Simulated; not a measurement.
Fr3.875+, 83.125 electrons, occupied as [Xe] 4f14 5d10 6s1.125 6p4 (fractional occupations, a model configuration).

Method: scalar-relativistic Kohn-Sham, PBE, spin-unpolarised, spherical densities, finite nucleus; Fermi nuclear charge, rms radius 5.6951 fm; computed with a radial shooting solver on a logarithmic mesh with Libxc functionals.

Energy parts (eV):
| part | energy |
|---|---|
| total | -659722.31 |
| kinetic | 758870.11 |
| electron-nucleus | -1653217.79 |
| Hartree | 246228.55 |
| exchange-correlation | -11603.18 |

Orbitals (lengths in bohr, moments of r in powers of bohr; <r^-3> diverges for s and p1/2; r(max) is where P^2 peaks):
orbital   occ.  eigenvalue (eV)  <r^-3>   <1/r>    r(max)
1s           2        -101350.1       -   111.3  0.008955
2s           2        -18576.48       -   26.21   0.05254
2p           6        -15717.11   37590   22.50   0.04426
3s           2        -4613.347       -   9.697    0.1483
3p           6        -3807.006    8921   8.639    0.1497
3d          10        -3044.864    1039   8.065    0.1221
4s           2        -1147.036       -   4.207    0.3317
4p           6        -882.9586    2271   3.747    0.3519
4d          10        -596.2378   237.8   3.381    0.3561
4f          14        -285.0156   51.12   3.020    0.3142
5s           2        -262.0016       -   1.841    0.7039
5p           6        -183.9028   486.4   1.591    0.7822
5d          10         -97.5638   38.91   1.282    0.9050
6s       1.125         -65.3749       -  0.7764     1.546
6p           4         -46.7174   81.42  0.6387     1.832

The highest occupied level is 6p at -46.717 eV. The density falls to 0.001 e/bohr^3 at r = 3.64 bohr. Summed over all electrons, <r^2> = 45.62 bohr^2, which gives a Langevin (diamagnetic) susceptibility term of -36.1 x 10^-6 cm^3/mol.

Cost: the run behind this took 0.14 s of wall time on one thread (processor not recorded).
